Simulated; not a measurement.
## Abstraction of Cl: CHCl2I + C3H5 → CHClI + C3H5Cl

Species: CHCl2I (dichloroiodomethane) `ClC(Cl)I`, singlet; C3H5 `C=[C]C`, doublet; CHClI `Cl[CH]I`, doublet; C3H5Cl (2-chloropropene) `C=C(C)Cl`, singlet. A radical takes Cl: the energy is the difference in strength between two C–Cl bonds in different surroundings.

Shapes, held fixed at every level: PBE0-D4/def2-TZVP. Programs: an electronic-structure code. The zero-point and thermal change to 298 K, harmonic and unscaled (PBE0-D4/def2-TZVP), is +2.2 kJ/mol.

| level | kind | ΔH(298 K) (kJ/mol) | core time (sum over the molecules) |
| --- | --- | --- | --- |
| HF/def2-SVP | Hartree–Fock | -76.2 | – |
| r2SCAN-D4/def2-TZVPP | meta-GGA | -85.3 | 35 s |
| B3LYP-D4/def2-TZVPP | global hybrid | -84.5 | 28 s |
| r2SCAN0-D4/def2-TZVPP | global hybrid | -87.3 | 36 s |
| wB97M-V/def2-TZVPP | range-separated hybrid | -85.2 | 75 s |
| wB97X-V/def2-TZVPP | range-separated hybrid | -88.3 | 55 s |
| B2PLYP/def2-TZVPP | double hybrid | -86.4 | 36 s |

B2PLYP/def2-TZVPP gives ΔH(298 K) = -86.4 kJ/mol; the levels span -88.3 to -76.2. The median of the levels is -85.3. No measured value is set beside it here. Spin contamination: C3H5 (⟨S²⟩ up to 0.91). Open shells run unrestricted unless RO is named. For atoms past krypton def2 sets carry core potentials with scalar relativity. Correlated rows may include outer-core shells of I, which these sets cover unevenly. Core time is wall time times threads, on shared x86 and Arm servers, and rough.

Cost: 32 timed runs behind this (inputs of 4 to 9 atoms) needed 1.2 to 58 s of wall time each (median 4.3 s), on 2 to 4 threads of Arm Neoverse V2 (where recorded). Among them: B3LYP-D4/def2-TZVPP single point (4 runs), 2 to 4.5 s each; PBE0-D4/def2-TZVP vibrational analysis (4 runs), 50 to 58 s each. Each time covers all that its run computed. Some hosts were shared with other jobs. The program was a development build.
